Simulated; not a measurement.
Values are calculated unless marked as measured or tabulated.
Species: Al+. Configuration: [Ne] 3s2 (the NIST ground configuration).

Code: a radial shooting solver on a logarithmic mesh with Libxc functionals. Model: Dirac Kohn-Sham, LDA (Slater exchange, Perdew-Wang correlation), spin-unpolarised, spherical densities, point nucleus.

Energy parts (eV):
part                      energy
total                  -6572.954
kinetic                 6580.642
electron-nucleus      -15651.616
Hartree                 2968.496
exchange-correlation    -470.476

Orbitals (lengths in bohr, moments of r in powers of bohr; <r^-3> diverges for s and p1/2):
orbital	occ.	eigenvalue (eV)	<r^-3>
1s1/2	2	-1512.721	-
2s1/2	2	-115.8650	-
2p1/2	2	-78.3851	-
2p3/2	4	-77.9433	35.61
3s1/2	2	-14.9162	-

The highest occupied level is 3s1/2 at -14.916 eV. Summed over all electrons, <r^2> = 16.72 bohr^2, which gives a Langevin (diamagnetic) susceptibility term of -13.2 x 10^-6 cm^3/mol.

Time and hardware: the run behind this needed 0.04 s (wall time) on one thread (processor not recorded).
